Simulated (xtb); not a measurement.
C2H6N, doublet, at a GFN2-xTB geometry.

xtb was given this input:
```
$ xtb mol.xyz --gfn 2 --uhf 1 --etemp 3000 --json

# file mol.xyz
9

C      1.23751548     0.19939039    -0.32137329
C      0.07136146    -0.37561144     0.36478766
N     -1.18022466     0.14452210    -0.15164343
H      2.22429519    -0.11624055    -0.04925947
H      1.10520449     0.90202772    -1.11776832
H      0.18451177    -0.22258751     1.46245244
H      0.04976662    -1.47072103     0.22913017
H     -1.18951019     1.15734169    -0.10872921
H     -1.96595694    -0.20414861     0.38519221
```

What does this run give for the dipole moment, partial charges in atom order?


The dipole moment is 1.67 D and the partial charges in atom order is C1 -0.13, C2 0.04, N3 -0.33, H4 0.03, H5 0.04, H6 0.02, H7 0.05, H8 0.14, H9 0.14.
